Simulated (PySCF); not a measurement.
# Mt⁷⁸⁺: ionisation energy

Mt⁷⁸⁺ [Ar] 3d10 4s2 4p1 (2P) → Mt⁷⁹⁺ [Ar] 3d10 4s2 (1S), as a difference of total energies. Computed with PySCF 2.14 in an uncontracted even-tempered set (17 s from 15 bohr⁻², ratio 2.5; 14 p from 20 bohr⁻², ratio 2.5; 7 d from 35 bohr⁻², ratio 2.5; 4 f from 89 bohr⁻², ratio 2.7; 4 g from 130 bohr⁻², ratio 2.7), with the spin-free X2C one-electron Hamiltonian (Gaussian nucleus). Correlated levels: outer shells: [Ne] frozen; virtual orbitals above 40 to 60 times the deepest correlated orbital energy dropped. The calculations carry no spin-orbit coupling.

```csv
method,ionisation energy (eV)
UHF,6542.8
LDA,6546.4
PBE,6546.1
PBE0,6545.5
r2SCAN,6545.1
M06,6545.7
BLYP,6547.1
MP2 (outer shells),6544.0
SCS-MP2 (outer shells),6543.8
```

A first-order spin-orbit estimate (lowest level to lowest level, LS coupling) adds 448.2 eV.

Breit and QED terms and the two-electron picture change are absent.

First order in ζ underestimates the shift of j = l − 1/2 levels at high Z.

For comparison: 7150 ± 120 eV (theoretical estimate listed by NIST; NIST Atomic Spectra Database, ionization energies).
